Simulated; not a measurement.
Values are calculated unless marked as measured or tabulated.
Species: Ru3+. Configuration: [Ar] 3d10 4s1 4p6 4d6 (not the ground configuration). Level of theory: non-relativistic Kohn-Sham, PBE, spin-polarised, spherical densities, point nucleus; open shells are filled with parallel spins first (spin-orbit coupling, left out, can overturn this in heavy ions); relativity is left out, which matters for an element this heavy (a radial shooting solver on a logarithmic mesh with Libxc functionals).

Unscreened Slater integrals over Kohn-Sham orbitals (cm^-1). They are taken over the spin-up orbitals.

| integral | value |
|---|---|
| F0(4d,4d) | 142730 |
| F2(4d,4d) | 72407 |
| F4(4d,4d) | 47704 |
| F0(4d,4p) | 157370 |
| F2(4d,4p) | 78983 |
| G1(4d,4p) | 99614 |
| G3(4d,4p) | 61232 |
| F0(4d,4s) | 161580 |
| G2(4d,4s) | 74304 |
| F0(4d,3d) | 191740 |
| F2(4d,3d) | 37181 |
| F4(4d,3d) | 16323 |
| G0(4d,3d) | 11931 |
| G2(4d,3d) | 13634 |
| G4(4d,3d) | 10321 |
| F0(4p,4p) | 177720 |
| F2(4p,4p) | 93786 |
| F0(4p,4s) | 183910 |
| G1(4p,4s) | 125810 |
| F0(4p,3d) | 230030 |
| F2(4p,3d) | 53627 |
| G1(4p,3d) | 17090 |
| G3(4p,3d) | 16585 |
| F0(4s,4s) | 190870 |
| F0(4s,3d) | 243750 |
| G2(4s,3d) | 19156 |
| F0(3d,3d) | 520820 |
| F2(3d,3d) | 258210 |
| F4(3d,3d) | 164430 |

Derived for the open shells (J is the average intra-shell exchange parameter used in DFT+U). 4d: Racah B = F2/49 - 5 F4/441 = 936.8 cm^-1, C = 35 F4/441 = 3786 cm^-1, C/B = 4.04, F4/F2 = 0.659, J = (F2 + F4)/14 = 8579 cm^-1.

Timing: the run behind this took 0.16 s on one thread (processor not recorded).
